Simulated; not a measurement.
Values are calculated unless marked as measured or tabulated.
Charge is removed step by step from the 2p down level of Ra2+, starting from [He] 2s2 2p(up 3, down 3) 3s2 3p6 3d10 4s2 4p6 4d10 4f14 5s2 5p6 5d10 6s2 6p6. Code: a radial shooting solver on a logarithmic mesh with Libxc functionals. Model: scalar-relativistic Kohn-Sham, BLYP, spin-polarised, spherical densities, finite nucleus; Fermi nuclear charge, rms radius 5.7211 fm.

| removed (e) | E - E(0) (eV) | eigenvalue (eV) | E minus straight line (eV) |
|---|---|---|---|
| 0 | 0.000 | -16148.3 | 0.000 |
| 0.125 | 2016.1 | -16184.5 | -15.834 |
| 0.25 | 4036.8 | -16220.7 | -27.147 |
| 0.375 | 6062.0 | -16256.9 | -33.938 |
| 0.5 | 8091.7 | -16293.1 | -36.204 |
| 0.625 | 10125.9 | -16329.3 | -33.944 |
| 0.75 | 12164.7 | -16365.5 | -27.157 |
| 0.875 | 14207.9 | -16401.7 | -15.843 |
| 1 | 16255.8 | -16438.0 | 0.000 |

Removing the whole electron costs 16255.8 eV by Delta-SCF, against 16148.3 eV from minus the eigenvalue at the starting occupation. Slater's transition state (half an electron removed) gives 16293.1 eV. Integrating minus the eigenvalue over the occupation (Janak's theorem) gives 16293.1 eV. In this scalar-relativistic scheme the density is built from large components alone, so the theorem holds only approximately. The mean slope of the eigenvalue, de/dn, is 290 eV per electron.

Timing: 9 timed runs behind this took 0.21 to 0.24 s of wall time each (median 0.23 s), on one thread (processor not recorded).
